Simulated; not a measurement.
U IV, configuration [Rn] 5f1 7p2 (not the ground configuration). Calculated with a radial shooting solver on a logarithmic mesh with Libxc functionals: scalar-relativistic Kohn-Sham, PBEsol, spin-polarised, spherical densities, finite nucleus; open shells are filled with parallel spins first (spin-orbit coupling, left out, can overturn this in heavy ions); Fermi nuclear charge, rms radius 5.8571 fm.

Normalised radial functions P(r) = r R(r), r in bohr:

r,5f up
0.0007442,0.0000
0.001193,0.0000
0.001928,0.0000
0.003091,0.0000
0.004956,0.0000
0.007945,0.0001
0.01274,0.0003
0.02042,0.0016
0.03274,0.0078
0.05249,0.0333
0.08415,0.1156
0.1349,0.2954
0.218,0.4726
0.3495,0.2810
0.5603,-0.3919
0.8983,-0.9264
1.44,-0.7934
2.309,-0.3306
3.702,-0.0592
5.935,-0.0026
9.514,0.0000

5f up: eigenvalue -39.643 eV, 1 radial node at r = 0.437 bohr, <r> = 1.27 bohr, 90 % of the charge inside 1.97 bohr.

The calculation behind this needed 0.35 s (wall time) on one thread (processor not recorded).
